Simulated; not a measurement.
**Redistribution: C2H7NSi + C2H11NSi2 → C2H8N2Si + C2H10Si2**

Gas-phase species: C2H7NSi `CN(C)[SiH]`, singlet; C2H11NSi2 `CC[SiH](N)[SiH3]`, singlet; C2H8N2Si `CN(C)[Si]N`, singlet; C2H10Si2 `CC[SiH2][SiH3]`, singlet. The partners trade H for NH2; both sit on Si, so the bond types are kept.

Shapes, held fixed at every level: PBE0-D4/def2-TZVP. Flexible molecules stand in one conformer, not always the lowest. Programs: an electronic-structure code. The zero-point and thermal change to 298 K, harmonic and unscaled (PBE0-D4/def2-TZVP), is +1.0 kJ/mol.

| level | kind | ΔH(298 K) (kJ/mol) | less CCSD(T)/CBS estimate |
| --- | --- | --- | --- |
| SPW92/def2-TZVPP | LDA | -52.8 | -7.3 |
| PBE0-D4/def2-TZVPP | global hybrid | -48.9 | -3.4 |
| wB97M-V/def2-TZVPP | range-separated hybrid | -48.1 | -2.6 |
| MP2/def2-TZVPP | perturbation theory | -47.0 | -1.5 |
| CCSD(T)/def2-SVP | coupled cluster or CI | -45.6 | -0.1 |
| CCSD/def2-SVP | coupled cluster or CI | -45.8 | -0.3 |
| CCSD(T)/CBS estimate | coupled cluster or CI | -45.5 | 0.0 |

The highest level, CCSD(T)/CBS estimate, gives ΔH(298 K) = -45.5 kJ/mol; the levels span -52.8 to -45.5. The column of differences is taken from that level and isn't an error. No measured value is set beside it here. The CBS estimate extrapolates MP2 from def2-TZVPP and def2-QZVPP and adds CCSD(T) − MP2 in the triple-zeta set, cores frozen.

Time and hardware: 28 timed runs behind this (inputs of 11 to 16 atoms) took 0.9 s to 4.5 min of wall time each (median 11 s), on 2 to 4 threads of various AMD EPYC and Arm Neoverse processors (where recorded), plus one NVIDIA H100 GPU for 7 of the runs. Some hosts and some GPUs were shared, and the program was a development build.
